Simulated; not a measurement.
Reactions of C2H6BClSi (`BC([SiH3])=CCl`).

Gas-phase electronic energies from the program, PBE0-D4/def2-TZVP geometries. CCSD(T)/CBS is the MP2 limit (def2-TZVPP, def2-QZVPP) plus CCSD(T) − MP2 in def2-TZVPP, frozen cores. This one scheme is used for every species. Double bonds are as drawn, so ΔE can hold a change between cis and trans. Functionals use def2-TZVPP. For As outer-core shells are correlated without core-valence functions, which leaves a few kJ/mol of doubt a bond. Scalar relativity is left out up to krypton. Each species was taken in one conformer, which may not be the lowest. Close contacts that the SMILES don't draw, and that count in the energies: O···B 1.66 Å in `BC(O)O`; B···O 1.72 Å in `BOC(B)O`.

```
                                                            reaction  CCSD(T)/CBS(def2) (eV)
         `B/C([SiH3])=C\Cl` + `BC(O)O` → `BOC(B)O` + `[SiH3]/C=C/Cl`                   -1.04
       `B/C([SiH3])=C\Cl` + `CC(N)=O` → `BNC(C)=O` + `[SiH3]/C=C/Cl`                   -1.01
`B/C([SiH3])=C\Cl` + `NB[SiH2]Cl` → `B[SiH](Cl)BN` + `[SiH3]/C=C/Cl`                       ?
                   `B/C([SiH3])=C\Cl` + NH₃ → `BN` + `[SiH3]/C=C/Cl`                   -1.27
       `B/C([SiH3])=C\Cl` + `CB(C)S` → `CB([SiH3])S` + `B/C(C)=C/Cl`                    0.42
                     `B/C([SiH3])=C\Cl` + H₂ → `[SiH3]/C=C/Cl` + BH₃                       ?
        `B/C([SiH3])=C\Cl` + `N[AsH2]` → `B[AsH]N` + `[SiH3]/C=C/Cl`                    0.00
               `B/C([SiH3])=C\Cl` + `CCl` → `BCCl` + `[SiH3]/C=C/Cl`                    0.21
```

Task: Fill in the missing values. (Estimate.)

Result: the program gave: `B/C([SiH3])=C\Cl` + `NB[SiH2]Cl` → `B[SiH](Cl)BN` + `[SiH3]/C=C/Cl`: +0.30 eV; `B/C([SiH3])=C\Cl` + H₂ → `[SiH3]/C=C/Cl` + BH₃: +0.08 eV.

Largest T1 diagnostic: 0.015, for `BNC(C)=O`.

Wall times of runs on species here (2 to 11 atoms): PBE0-D4/def2-TZVPP single point (19 runs), 0.05 to 4.4 s each; PBE0-D4/def2-TZVP relaxation (19 runs), 0.15 to 94 s each; MP2/def2-QZVPP single point (14 runs), 8.5 to 44 s each; PBE0-D4/def2-TZVP vibrational analysis (16 runs), 0.15 s to 5.3 min each. They ran on 2 to 4 threads of various AMD EPYC, Arm Neoverse and Intel Xeon processors (where recorded). Some hosts were shared, so the times are rough. The program was a development build.
